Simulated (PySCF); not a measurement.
C4H11O (SMILES CC[OH+]CC), charge +1, singlet, at a GFN2-xTB geometry. Base run: PBE/6-31G in PySCF.

Input for PySCF:
```python
from pyscf import gto, scf, dft, solvent

mol = gto.Mole()
mol.atom = '''
    C    -2.251226    0.060644    0.654158
    C    -0.920943   -0.601113    0.377398
    O    -0.191536    0.221435   -0.600405
    C     1.218157   -0.126310   -0.831763
    C     2.130349    0.358517    0.271323
    H    -2.835035   -0.574724    1.314062
    H    -2.815963    0.196978   -0.264523
    H    -2.124062    1.022907    1.146120
    H    -0.329212   -0.709364    1.289122
    H    -1.051169   -1.575769   -0.096491
    H    -0.235972    1.155345   -0.298927
    H     1.252524   -1.210570   -0.946162
    H     1.469226    0.340224   -1.787465
    H     1.919065   -0.122246    1.223189
    H     3.155987    0.116673    0.006455
    H     2.068872    1.438642    0.391154
'''
mol.basis = '6-31g'
mol.charge = 1
mol.spin = 0
mol.verbose = 4
mol.build()

mf = dft.RKS(mol)
mf.xc = 'pbe'
mf.kernel()
```

Each row names what was changed in the base input (with any setting that the change needs).

```tsv
change	ΔE vs base (kcal/mol)	HOMO-LUMO gap (eV)
base	0.000	7.71
model = ddCOSMO; solvent = toluene	-31.97	7.90
model = IEF-PCM; solvent = toluene; r_probe = 0.5	-27.68	7.82
model = IEF-PCM; solvent = 2-propanol	-58.05	8.12
model = IEF-PCM; solvent = n-hexane	-27.94	7.87
model = IEF-PCM; solvent = toluene	-34.68	7.92
model = IEF-PCM; solvent = toluene; lebedev_order = 11	-34.59	7.92
model = IEF-PCM; solvent = toluene; vdw_scale = 1.4	-30.33	7.86
model = IEF-PCM; solvent = toluene; vdw_scale = 1.1	-37.91	7.96
model = C-PCM; solvent = toluene	-35.31	7.98
model = IEF-PCM; solvent = dimethylsulfoxide	-60.06	8.14
model = IEF-PCM; solvent = toluene; lebedev_order = 41	-34.65	7.92
```

The base is the gas phase, so ΔE is the electrostatic part of solvation at a fixed geometry, without cavity and dispersion terms.
